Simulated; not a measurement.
Calculated with an electronic-structure code (gas phase, PBE0-D4/def2-TZVP geometries, no zero-point term in ΔE). CCSD(T)/CBS is the MP2 limit (def2-TZVPP, def2-QZVPP) plus CCSD(T) − MP2 in def2-TZVPP, frozen cores. DFT in def2-TZVPP. B3LYP here is the variant with VWN-RPA as its local correlation; programs differ in this. HSE06 is defined as in plane-wave codes. For Ge outer-core shells are correlated without core-valence functions, which leaves a few kJ/mol of doubt a bond. Scalar relativity is left out up to krypton. One conformer a species, not always the lowest.

Consider the cleavage of the Si–Ge bond: `C[CH2][GeH]([SiH3])[Cl]` + `COB(O)F` → `COB(F)O[SiH3]` + `C[CH2][GeH2][Cl]`.

```json
{"level": "revPBE-D4", "ΔE (kJ/mol)": "-48.8", "difference from CCSD(T)/CBS": "21.6"}
{"level": "B3LYP-D4", "ΔE (kJ/mol)": "-69.1", "difference from CCSD(T)/CBS": "1.3"}
{"level": "r2SCANh-D4", "ΔE (kJ/mol)": "-67.2", "difference from CCSD(T)/CBS": "3.2"}
{"level": "HSE06-D4", "ΔE (kJ/mol)": "-55.0", "difference from CCSD(T)/CBS": "15.4"}
{"level": "ωB97M-V", "ΔE (kJ/mol)": "-72.0", "difference from CCSD(T)/CBS": "-1.6"}
{"level": "PBE", "ΔE (kJ/mol)": "-50.8", "difference from CCSD(T)/CBS": "19.6"}
{"level": "PBE0", "ΔE (kJ/mol)": "-58.1", "difference from CCSD(T)/CBS": "12.3"}
{"level": "r2SCAN0", "ΔE (kJ/mol)": "-69.7", "difference from CCSD(T)/CBS": "0.7"}
{"level": "CAM-B3LYP", "ΔE (kJ/mol)": "-80.4", "difference from CCSD(T)/CBS": "-10.0"}
{"level": "CCSD(T)/def2-TZVPP", "ΔE (kJ/mol)": "-70.8", "difference from CCSD(T)/CBS": "-0.4"}
{"level": "CCSD(T)/CBS", "ΔE (kJ/mol)": "-70.4", "difference from CCSD(T)/CBS": "0"}
```

Largest T1 diagnostic among the species: 0.012.

From PBE to PBE0 (25 % exact exchange), in def2-TZVPP and without D4, ΔE moves by −7.3 kJ/mol. Leaving LDA and LC-ωPBE aside and taking each functional with its dispersion term where it has one, the values, not all of them listed here, spread over 30.6 kJ/mol, from BHLYP-D4 to PBE-D4. The D4 term adds +4.6 kJ/mol with B3LYP and +2.8 kJ/mol with PBE0; it sums over pairs of atoms, weighted by their polarisabilities, and B3LYP, whose exchange is more repulsive, gets the larger term.

CCSD(T)/CBS has its own doubt, a few kJ/mol and more with outer-core shells, so smaller differences from it don't rank the levels.

Wall times of runs on species here (9 to 14 atoms): revPBE-D4/def2-TZVPP single point (4 runs), 1.9 to 7 s each on 2 to 4 threads; HSE06-D4/def2-TZVPP single point, 4.3 s on 2 threads; LC-wPBE/def2-TZVPP single point (2 runs), 2.4 to 9.6 s each on 2 to 4 threads; B97M-V/def2-TZVPP single point (4 runs), 8.5 to 25 s each on 2 to 4 threads; MP2/def2-QZVPP single point (4 runs), 5.5 to 39 s each on 2 to 4 threads, plus one NVIDIA H100 GPU for one of the runs; PBE0-D4/def2-TZVP vibrational analysis (3 runs), 2.3 to 3.4 min each on 2 to 4 threads. The processor was Arm Neoverse V1 (where recorded). Some hosts and some GPUs were shared, so the times are rough. The program was a development build.
